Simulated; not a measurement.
Values are calculated unless marked as measured or tabulated.
B V, configuration 1s1.

Level of theory: non-relativistic Kohn-Sham, SCAN, spin-unpolarised, spherical densities, point nucleus; meta-GGA in the generalised Kohn-Sham scheme; without spin polarisation the odd electron is poorly described (a radial shooting solver on a logarithmic mesh with Libxc functionals).

Energy parts (hartree):
total: -12.19505
kinetic: 12.17676
electron-nucleus: -24.67394
Hartree: 1.53784
exchange-correlation: -1.23571

Orbitals (lengths in bohr, moments of r in powers of bohr; r(90%) holds 90 % of the orbital's charge):
orbital  occ.  eigenvalue (hartree)   <r^2>     <r>    <r^4>  r(90%)
1s          1             -11.07383  0.1247  0.3053  0.03931   0.543

The highest occupied level is 1s at -301.33 eV. Summed over all electrons, <r^2> = 0.1247 bohr^2, which gives a Langevin (diamagnetic) susceptibility term of -0.0987 x 10^-6 cm^3/mol. Virial ratio -V/T = 2.00150. For comparison, the ionisation energy in NIST's Atomic Spectra Database is 340.23 eV (theoretical). In exact Kohn-Sham theory the highest level is minus the ionisation energy, but local and semilocal functionals leave it too shallow, through self-interaction and a potential that decays too fast; potentials with the right tail come closer.

The calculation behind this needed 0.02 s (wall time) on one thread (processor not recorded).
